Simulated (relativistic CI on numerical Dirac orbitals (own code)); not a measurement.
Calculated levels, Cn XCIX

These numbers are calculated, not measured: Dirac-Coulomb-Breit CI, separate exchange-only KLI orbitals for each configuration, a model potential for QED, unscaled Slater integrals (own radial code, finite nucleus).

Configurations in the expansion (outside the closed core [Ne]): 3s²3p², 3s²3p3d, 3s3p³, 3s²3d², 3p⁴, 3s3p²3d, 3p²3d², 3s3p3d², 3p³3d, 3s²3d4s, 3s²3p4s, 3s²3d4p, 3s²3p4p, 3s3p3d4s, 3s²3p4d, 3p³4s, 3s²3p4f, 3s3p3d4p, 3s3p²4s, 3p³4p, 3p²3d4s, 3s3p²4p, 3s²4s², 3p²3d4p, 3s3p²4d, 3s²3p5s, 3s²4s4p, 3s3p²4f, 3s²3p5p, 3s²3p5d, 3s²4p², 3s²3p5f, 3s²3p5g, 3s3p4s², 3s3p4s4p, 3s²3p6s. Levels of other configurations are missing.

The lowest level is 3s²3p² ³P0, with 67 % of that term; Hund's rules for 3s²3p² give ³P with J = 0, in agreement.

| No. | Configuration | Term | J | E (eV) | % | Landé g | Lifetime (s) |
| --- | --- | --- | --- | --- | --- | --- | --- |
| 1 | 3s²3p² | ³P | 0 | 0.00 | 67 |  |  |
| 2 | 3s²3p² | ³P | 1 | 2985.62 | 100 | 1.470 | 7.31e-12 |
| 3 | 3s²3p² | ¹D | 2 | 2998.34 | 66 | 1.129 | 5.10e-11 |
| 4 | 3s3p³ | ³P° | 2 | 3316.26 | 48 | 1.446 | 1.25e-11 |
| 5 | 3s3p³ | ¹P° | 1 | 3351.32 | 22 | 1.023 | 4.37e-14 |
| 6 | 3s²3p3d | ³F° | 2 | 3355.66 | 73 | 0.748 | 2.99e-11 |
| 7 | 3s²3p3d | ³D° | 1 | 3452.83 | 35 | 0.906 | 2.96e-15 |
| 8 | 3s3p²3d | ³D | 1 | 3696.48 | 49 | 0.460 | 6.70e-12 |
| 9 | 3s3p²3d | ³D | 2 | 3710.55 | 30 | 1.071 | 5.19e-12 |
| 10 | 3s²3p3d | ³P° | 2 | 3935.76 | 48 | 1.261 | 2.82e-13 |
| 11 | 3s²3p3d | ³F° | 3 | 3940.87 | 46 | 1.077 | 3.29e-13 |
| 12 | 3s3p²3d | ³D | 3 | 4268.44 | 40 | 1.303 | 3.26e-13 |
| 13 | 3s3p²3d | ³D | 2 | 4295.65 | 27 | 1.029 | 3.01e-13 |
| 14 | 3s²3p² | ³P | 2 | 6002.87 | 66 | 1.297 | 1.74e-12 |
| 15 | 3s²3p² | ¹S | 0 | 6037.71 | 66 |  | 2.11e-12 |
| 16 | 3s3p³ | ³D° | 2 | 6280.44 | 50 | 1.485 | 3.28e-14 |
| 17 | 3s3p³ | ³D° | 3 | 6314.59 | 95 | 1.283 | 4.75e-14 |
| 18 | 3s3p³ | ³P° | 0 | 6326.24 | 76 |  | 3.41e-14 |
| 19 | 3s3p³ | ¹D° | 2 | 6346.82 | 45 | 1.103 | 1.56e-14 |
| 20 | 3s3p³ | ³P° | 1 | 6353.17 | 22 | 1.211 | 2.45e-14 |
| 21 | 3s3p³ | ³P° | 1 | 6381.55 | 36 | 1.295 | 4.65e-15 |
| 22 | 3s²3p3d | ³F° | 3 | 6411.52 | 49 | 1.047 | 6.92e-15 |
| 23 | 3s²3p3d | ³P° | 0 | 6434.45 | 76 |  | 4.22e-15 |
| 24 | 3s²3p3d | ³P° | 1 | 6435.04 | 35 | 1.123 | 3.20e-15 |
| 25 | 3s3p³ | ¹D° | 2 | 6437.97 | 32 | 1.032 | 2.68e-15 |
| 26 | 3s3p²3d | ⁵F | 2 | 6632.54 | 36 | 1.058 | 1.78e-13 |
| 27 | 3s3p²3d | ⁵D | 0 | 6640.63 | 77 |  | 8.87e-13 |
| 28 | 3s3p²3d | ⁵D | 1 | 6643.87 | 47 | 1.063 | 2.31e-13 |
| 29 | 3s3p²3d | ⁵F | 3 | 6653.81 | 38 | 1.083 | 1.95e-13 |
| 30 | 3s3p²3d | ³G | 4 | 6683.80 | 34 | 1.103 | 2.71e-12 |

Energies count from the lowest computed level; ° marks odd parity; lifetimes are radiative, by E1, M1, E2, M2 decay to levels of this space only.

The mean weight of the leading LS term, summed over parents, in these 30 levels is 51 %, and that of the leading jj configuration (from the same eigenvectors) 90 %, so jj coupling describes them better and the LS labels are nominal.

At this charge energies of transitions that change n are usually good to better than 1 %, and those within a shell (Δn = 0) to a few per cent.

LS names give the leading component of a level, which can be under half, so a name can repeat, a term be missing and a line seem to break the LS rules.

Timing: the run behind this needed 2.8 s (wall time) on one thread (processor not recorded).
